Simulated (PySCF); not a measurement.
## $^{29}$Si chemical shifts

- GFN2-xTB structure
- shielding tensors at PBE0/pcSseg-1 (GIAO)
- code: PySCF 2.14
- no relativistic terms, one computed conformer, equivalent nuclei averaged, gas phase

Shieldings were converted by a linear fit to measured shifts: $^{29}$Si (scatter 8.9 ppm rms, 25.8 ppm with the 6 outliers that the fit left out vs TMS, solution or neat liquid). Occasional misses reach two or three times the rms, and more in compound classes unlike the fitted ones.

Task: Give the $^{29}$Si shifts of `C=C[C@@H](C[SiH3])C(F)(F)F`, `C=C[Si@@H](CC)C(F)(F)F`, `C[SiH2]/C=C/[SiH3]`, `[SiH3][SiH2]C1CC1`.

Result: 
```
                              compound                        environment  δ (ppm)
            C=C[C@@H](C[SiH3])C(F)(F)F           silicon bonded to C, 3 H    -64.8
                C=C[Si@@H](CC)C(F)(F)F           silicon bonded to 3 C, H    -29.1
[CH3:1][SiH2:2]/[CH:3]=[CH:4]/[SiH3:5]    Si2: silicon bonded to 2 C, 2 H    -40.9
[CH3:1][SiH2:2]/[CH:3]=[CH:4]/[SiH3:5]      Si5: silicon bonded to C, 3 H    -67.7
[SiH3:1][SiH2:2][CH:3]1[CH2:4][CH2:5]1  Si2: silicon bonded to C, Si, 2 H    -56.7
[SiH3:1][SiH2:2][CH:3]1[CH2:4][CH2:5]1     Si1: silicon bonded to Si, 3 H   -106.5
```

Task: Match the shifts -12.1, -24.2, -36.9, -55.4, -66.3 ppm to `Cc1pccpc1[SiH3]`, `CC(=O)[SiH2]CCl`, `C[C@@H]1[SiH2]C[C@H]1C(F)(F)F`, `C/C(C=O)=C\[SiH2]F`, `C=C[C@H](Cl)[SiH2]O`.

Result: -12.1: C/C(C=O)=C\[SiH2]F (silicon bonded to C, F, 2 H); -24.2: C=C[C@H](Cl)[SiH2]O (silicon bonded to C, O, 2 H); -36.9: C[C@@H]1[SiH2]C[C@H]1C(F)(F)F (silicon bonded to 2 C, 2 H, in a 4-membered ring); -55.4: CC(=O)[SiH2]CCl (silicon bonded to 2 C, 2 H); -66.3: Cc1pccpc1[SiH3] (silicon bonded to C, 3 H).

Run times: 9 timed runs behind this (PBE0/pcSseg-1 NMR shielding; inputs of 13 to 18 atoms) needed 13 s to 3.4 min of wall time each (median 32 s), on one thread of Arm Neoverse V1 or Intel Xeon at 2.5 GHz (where recorded). Some hosts were shared, so the times are rough.
